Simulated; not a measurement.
`N[CH2][SbH][CH]=O` at its PBE0-D4/def2-TZVP geometry, where that method's forces vanish. Charge 0, multiplicity 1. Sb takes the def2 core potential.

```xyz
11

N    -1.3187   -1.0015   -0.4159
C    -0.4883   -0.7634    0.7453
Sb    1.5482   -0.5883    0.0082
C     1.0798    1.3524   -0.9398
O    -0.0260    1.6786   -1.2690
H    -1.4295   -0.1454   -0.9453
H    -2.2386   -1.3307   -0.1517
H    -0.5105   -1.6308    1.4071
H    -0.7327    0.1279    1.3349
H     2.1750    0.2680    1.3593
H     1.9413    2.0332   -1.1329
```

(1) What forces (eV/Å) does r2SCAN-D4/def2-TZVPP give on these atoms? (Estimate.)

## Answers

(1) The calculation gave: 
```
N1  -0.052 -0.059 -0.184
C2  -0.032  0.023  0.193
Sb3  0.187 -0.165 -0.010
C4   0.268  0.005  0.104
O5  -0.382  0.100 -0.116
H6  -0.022  0.015  0.006
H7  -0.032  0.001  0.009
H8  -0.007  0.014 -0.008
H9   0.009  0.024  0.012
H10  0.008  0.030  0.007
H11  0.054  0.014 -0.012
```

Wall times of runs on this molecule (11 atoms): PBE0-D4/def2-TZVPP single point, 3.4 s; r2SCAN-D4/def2-TZVPP single point, 5.5 s; PBE0-D4/def2-TZVP relaxation, 58 s. They ran on 4 threads of Arm Neoverse V1. The hosts were shared, so the times are rough. The program was a development build.
